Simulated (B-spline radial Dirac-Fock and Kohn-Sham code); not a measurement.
# Magnetic form factor of the 4d shell of Bh⁶⁴⁺

System: Bh⁶⁴⁺ in the configuration [Kr] 4d7 (predicted ground configuration).

The computed values come from a radial B-spline solver: Dirac-Fock orbitals of the configuration average with a finite nucleus. ⟨j_K⟩ is the integral of the 4d radial density with the spherical Bessel function j_K(4πsr), s = sin θ/λ.

| s (Å⁻¹) | ⟨j0⟩ | ⟨j2⟩ | ⟨j4⟩ |
| --- | --- | --- | --- |
| 0 | 1.0000 | 0.0000 | 0.0000 |
| 0.05 | 0.9987 | 0.0005 | 0.0000 |
| 0.1 | 0.9946 | 0.0021 | 0.0000 |
| 0.15 | 0.9879 | 0.0048 | 0.0000 |
| 0.2 | 0.9786 | 0.0085 | 0.0000 |
| 0.25 | 0.9668 | 0.0132 | 0.0001 |
| 0.3 | 0.9525 | 0.0188 | 0.0001 |
| 0.35 | 0.9358 | 0.0253 | 0.0002 |
| 0.4 | 0.9169 | 0.0327 | 0.0004 |
| 0.45 | 0.8959 | 0.0408 | 0.0006 |
| 0.5 | 0.8729 | 0.0495 | 0.0009 |
| 0.6 | 0.8216 | 0.0687 | 0.0019 |
| 0.7 | 0.7644 | 0.0896 | 0.0034 |
| 0.8 | 0.7026 | 0.1112 | 0.0055 |
| 0.9 | 0.6378 | 0.1329 | 0.0085 |
| 1 | 0.5715 | 0.1540 | 0.0123 |
| 1.1 | 0.5050 | 0.1736 | 0.0169 |
| 1.2 | 0.4398 | 0.1912 | 0.0225 |
| 1.4 | 0.3175 | 0.2185 | 0.0363 |
| 1.6 | 0.2120 | 0.2332 | 0.0527 |

Radial moments of the shell: ⟨r²⟩ = 0.07314, ⟨r⁴⟩ = 0.007815, ⟨r⁶⟩ = 0.001090 in powers of bohr.
